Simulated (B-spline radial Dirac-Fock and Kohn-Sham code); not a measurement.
**Magnetic form factor of the 3d shell of U⁶⁵⁺**

System: U⁶⁵⁺, [Ar] 3d9.

Input file task.json (cfg lists n, l and occupation; rrms is the nuclear radius in fm):

```json
{"items": [{
  "Z": 92,
  "q": 65,
  "cfg": [[1, 0, 2], [2, 0, 2], [2, 1, 6], [3, 0, 2], [3, 1, 6], [3, 2, 9]],
  "A": 238,
  "rrms": 5.8571,
  "do": ["scatter"],
  "s": [0.0, 0.1, 0.12, 0.14, 0.18, 0.22, 0.26, 0.32, 0.4, 0.48, 0.59, 0.72, 0.89, 1.08, 1.32, 1.62, 1.98, 2.42, 2.96, 3.62, 4.43, 5.42, 6.63],
  "pz": [0, 0.1, 0.2, 0.3, 0.4, 0.5, 0.6, 0.8, 1.0, 1.2, 1.4, 1.6, 1.8, 2.0, 2.5, 3.0, 4.0, 5.0, 7.0, 10.0, 15.0, 20.0, 30.0, 40.0, 60.0, 100.0],
  "hv_scatter": [1000, 5000, 8047.8, 10000, 17479.3, 20000, 200000, 500000]
}]}
```

Run with: `python xray_run.py task.json out`

Method: Dirac-Fock orbitals of the configuration average with a finite nucleus. Computed with a B-spline atomic structure program. ⟨j_K⟩ is the integral of the 3d radial density with the spherical Bessel function j_K(4πsr), s = sin θ/λ.

```csv
s (Å⁻¹),⟨j0⟩,⟨j2⟩,⟨j4⟩
0,1.0000,0.0000,0.0000
0.1,0.9985,0.0006,0.0000
0.12,0.9978,0.0009,0.0000
0.14,0.9970,0.0012,0.0000
0.18,0.9951,0.0019,0.0000
0.22,0.9927,0.0029,0.0000
0.26,0.9899,0.0040,0.0000
0.32,0.9847,0.0061,0.0000
0.4,0.9762,0.0095,0.0000
0.48,0.9659,0.0136,0.0001
0.59,0.9489,0.0202,0.0002
0.72,0.9248,0.0296,0.0004
0.89,0.8875,0.0439,0.0008
1.08,0.8388,0.0620,0.0018
1.32,0.7691,0.0872,0.0037
```

Radial moments of the shell: ⟨r²⟩ = 0.02046, ⟨r⁴⟩ = 0.0007070, ⟨r⁶⟩ = 3.703e-05 in powers of bohr.
